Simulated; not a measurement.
Results of a calculation; reference values are marked as such.
All-electron atom: Ds in [Rn] 5f14 6d8.5 7s1.5 (fractional occupations, a model configuration). Code: a radial shooting solver on a logarithmic mesh with Libxc functionals. Model: scalar-relativistic Kohn-Sham, PBE, spin-polarised, spherical densities, point nucleus; open shells are filled with parallel spins first (spin-orbit coupling, left out, can overturn this in heavy ions).

Radial electron density D(r) = 4 pi r^2 rho(r):

r (bohr)  D(r) (e/bohr)   spin D(r)
0.00218           122.1     0.00184
0.002559          135.3     0.00193
0.002979          147.1     0.00196
0.003496          157.9     0.00191
0.004102          166.3     0.00176
0.004776          171.3     0.00152
0.005604          172.6     0.00115
0.006524          170.0    0.000711
0.007656          163.9    0.000216
0.008913          156.1   -0.000200
0.01046           148.2   -0.000447
0.01218           144.1   -0.000348
0.01429           146.5    0.000271
0.01664           157.1     0.00147
0.01952           176.4     0.00344
0.02273           198.9     0.00602
0.02667           219.7     0.00958
0.0313            229.4      0.0144
0.03644           223.9      0.0208
0.04276           205.9      0.0304
0.04978           187.6      0.0420
0.05841           181.3      0.0540
0.068             193.7      0.0594
0.0798            216.7      0.0512
0.0929            228.0      0.0286
0.109             213.2     0.00149
0.1269            181.3    -0.00509
0.1489            155.9      0.0249
0.1748            158.2      0.0763
0.2035            173.5       0.101
0.2388            171.5      0.0706
0.278             140.1      0.0200
0.3262            97.06      0.0195
0.3798            73.18      0.0960
0.4457            70.24       0.187
0.5188            71.98       0.191
0.6088            64.66      0.0998
0.7088            50.76      0.0273
0.8318            36.78      0.0941
0.9683            27.37       0.329
1.136             20.49       0.679
1.333             15.08       0.994
1.552             10.87        1.15
1.822             7.453        1.11
2.121             5.059       0.931
2.489             3.204       0.662
2.897             1.924       0.412
3.4               1.004       0.211
3.958            0.4763      0.0932
4.645            0.1863      0.0321
5.407           0.06456     0.00913
6.346           0.01711     0.00169
7.387          0.003832    0.000175
8.669         0.0006017  -0.0000142

D(r) has 5 maxima, at r = 0.00543, 0.0318, 0.0929, 0.219, 0.507 bohr, and minima at 0.0126, 0.0566, 0.159, 0.421 bohr, inside which lie 1.78, 10.49, 30.27, 62.92 electrons.

Run time: the run behind this needed 0.56 s on one thread (processor not recorded).
